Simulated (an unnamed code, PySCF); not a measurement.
C₃H₃F₃, SMILES F[C@H]1[C@H](F)[C@H]1F.

Coordinates come from a PBE0-D3(BJ)/def2-SVP optimisation. The structure was generated by enumeration; whether it is a known compound was not checked.

Vertical ionisation energy (IE) and electron affinity (EA) in eV. Rows of orbital energies are one-electron estimates. Where ΔSCF, EOM or ADC give a negative EA the extra electron is unbound and the value depends on the basis.

| level | IE | EA |
|---|---|---|
| −ε(HOMO), −ε(LUMO), M06-2X/def2-TZVP (PySCF) | 10.01 | -1.31 |
| −ε(HOMO), −ε(LUMO), PBE/def2-TZVP (PySCF) | 6.92 | 0.68 |
| ΔSCF, CAM-B3LYP/def2-SVPD (unnamed code), final states of multiplicity 2 and 2 | 11.35 | -1.71 |
| ΔSCF, PBE/def2-SVPD (unnamed code), final states of multiplicity 2 and 2 | 10.59 | -1.39 |

Q: What vertical singlet–triplet gap does ΔSCF give with CAM-B3LYP/def2-SVPD (unnamed code) and with PBE/def2-SVPD (unnamed code)? (Estimate from the structure and the level; the computed values follow.)

A: 7.07 and 6.08 eV (triplet above singlet where positive).
